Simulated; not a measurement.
Program: an electronic-structure code.

Input:

```yaml
crystal:
  periodic: [false, false, false]
  atoms:
    - { symbol: C, position_ang: [-0.541236, -0.706598, -0.120703] }
    - { symbol: Zn, position_ang: [0.568173, 0.794661, -0.134581] }
    - { symbol: H, position_ang: [-0.036275, -1.629994, 0.251244] }
    - { symbol: H, position_ang: [-1.441481, -0.565687, 0.525673] }
    - { symbol: H, position_ang: [-0.391236, -0.606598, -0.120703] }
total_charge: -1
basis:
  gaussian: { orbitals: def2-SVP }
hamiltonian:
  xc: pbe0
md:
  timestep: 0.5
  n_steps: 25
  ensemble: nvt_langevin
  temperature: 700.0
  initial_velocities: maxwell_boltzmann
  seed: 77159
  friction: 0.005
scf:
  lower_state_search: "off"
```

Run as:

```bash
$ dft run input.yaml --threads 1 --pin off --max-ram 2048MiB --backend cpu --events-out ev --progress --plain --runs-dir out
```

**Question.** Is this a sound run?

**Answer.** The last atom was typed 0.18 Å from the first. The program accepted the input, but its numbers aren't properties of this system. All steps were run.

```
md step     0: t =     0.00 fs  T =   560.0 K  F+E_penalty+E_count = -49256.22918165 eV  E_kin = 0.361928 eV  (26 SCF iters)
md step     1: t =     0.50 fs  T = 1982356.6 K  F+E_penalty+E_count = -49480.39258770 eV  E_kin = 1281.197048 eV  (51 SCF iters)
md step     2: t =     1.00 fs  T = 2011802.4 K  F+E_penalty+E_count = -49483.72879428 eV  E_kin = 1300.227877 eV  (34 SCF iters)
md step     3: t =     1.50 fs  T = 2000688.4 K  F+E_penalty+E_count = -49482.22342892 eV  E_kin = 1293.044876 eV  (31 SCF iters)
md step     4: t =     2.00 fs  T = 1989020.7 K  F+E_penalty+E_count = -49482.14105579 eV  E_kin = 1285.504099 eV  (29 SCF iters)
md step     5: t =     2.50 fs  T = 1978951.2 K  F+E_penalty+E_count = -49482.17187776 eV  E_kin = 1278.996155 eV  (27 SCF iters)
md step     6: t =     3.00 fs  T = 1967035.0 K  F+E_penalty+E_count = -49481.80697081 eV  E_kin = 1271.294678 eV  (28 SCF iters)
md step     7: t =     3.50 fs  T = 1956840.4 K  F+E_penalty+E_count = -49481.08128796 eV  E_kin = 1264.705911 eV  (28 SCF iters)
md step     8: t =     4.00 fs  T = 1945531.7 K  F+E_penalty+E_count = -49480.17912051 eV  E_kin = 1257.397112 eV  (28 SCF iters)
md step     9: t =     4.50 fs  T = 1933651.8 K  F+E_penalty+E_count = -49479.24691254 eV  E_kin = 1249.719132 eV  (24 SCF iters)
md step    10: t =     5.00 fs  T = 1922366.6 K  F+E_penalty+E_count = -49478.36403485 eV  E_kin = 1242.425508 eV  (25 SCF iters)
md step    11: t =     5.50 fs  T = 1910597.7 K  F+E_penalty+E_count = -49477.56905594 eV  E_kin = 1234.819275 eV  (26 SCF iters)
md step    12: t =     6.00 fs  T = 1897286.7 K  F+E_penalty+E_count = -49476.87426044 eV  E_kin = 1226.216368 eV  (54 SCF iters)
md step    13: t =     6.50 fs  T = 1886162.5 K  F+E_penalty+E_count = -49476.27369724 eV  E_kin = 1219.026789 eV  (54 SCF iters)
md step    14: t =     7.00 fs  T = 1873889.9 K  F+E_penalty+E_count = -49475.76473056 eV  E_kin = 1211.095023 eV  (37 SCF iters)
md step    15: t =     7.50 fs  T = 1864011.8 K  F+E_penalty+E_count = -49475.33932407 eV  E_kin = 1204.710790 eV  (35 SCF iters)
md step    16: t =     8.00 fs  T = 1851815.0 K  F+E_penalty+E_count = -49474.99228199 eV  E_kin = 1196.827997 eV  (36 SCF iters)
md step    17: t =     8.50 fs  T = 1840715.4 K  F+E_penalty+E_count = -49474.72370227 eV  E_kin = 1189.654342 eV  (30 SCF iters)
md step    18: t =     9.00 fs  T = 1835257.7 K  F+E_penalty+E_count = -49474.52887529 eV  E_kin = 1186.127061 eV  (30 SCF iters)
md step    19: t =     9.50 fs  T = 1825842.8 K  F+E_penalty+E_count = -49474.40070071 eV  E_kin = 1180.042166 eV  (37 SCF iters)
md step    20: t =    10.00 fs  T = 1819177.5 K  F+E_penalty+E_count = -49474.33422321 eV  E_kin = 1175.734416 eV  (34 SCF iters)
md step    21: t =    10.50 fs  T = 1809123.3 K  F+E_penalty+E_count = -49474.33304248 eV  E_kin = 1169.236392 eV  (35 SCF iters)
md step    22: t =    11.00 fs  T = 1800620.5 K  F+E_penalty+E_count = -49474.40498571 eV  E_kin = 1163.740997 eV  (41 SCF iters)
md step    23: t =    11.50 fs  T = 1790178.7 K  F+E_penalty+E_count = -49474.55573242 eV  E_kin = 1156.992471 eV  (42 SCF iters)
md step    24: t =    12.00 fs  T = 1780972.4 K  F+E_penalty+E_count = -49474.79034433 eV  E_kin = 1151.042422 eV  (38 SCF iters)
md step    25: t =    12.50 fs  T = 1772733.8 K  F+E_penalty+E_count = -49475.11924173 eV  E_kin = 1145.717877 eV  (38 SCF iters)
Total energy: -49475.11927978 eV, -1818.1770980915 hartree
Atom 0 at    -4.349718    -3.255264    -0.248577 Å, force     0.200569     0.364899     0.158514 eV/Å
Atom 1 at     0.574467     0.771097    -0.114137 Å, force    -0.043158    -0.054840    -0.007332 eV/Å
Atom 2 at    -1.767390    -1.191526     0.011410 Å, force    -3.222608     0.908948     2.015545 eV/Å
Atom 3 at    -2.944565    -0.909845     0.719801 Å, force     3.064680    -1.219336    -2.166728 eV/Å
Atom 4 at    48.617155    30.995963    -0.207201 Å, force     0.000516     0.000330     0.000001 eV/Å
Dipole moment:   -24.949933   -15.513585     0.072670 e Å
```

Run time: the PBE0/def2-SVP dynamics run behind this (5 atoms in its input) needed 17 s of wall time on one thread of Intel Xeon 6975P-C (Granite Rapids), with a peak memory of 0.12 GiB. The host was shared with other jobs. The program was a development build.
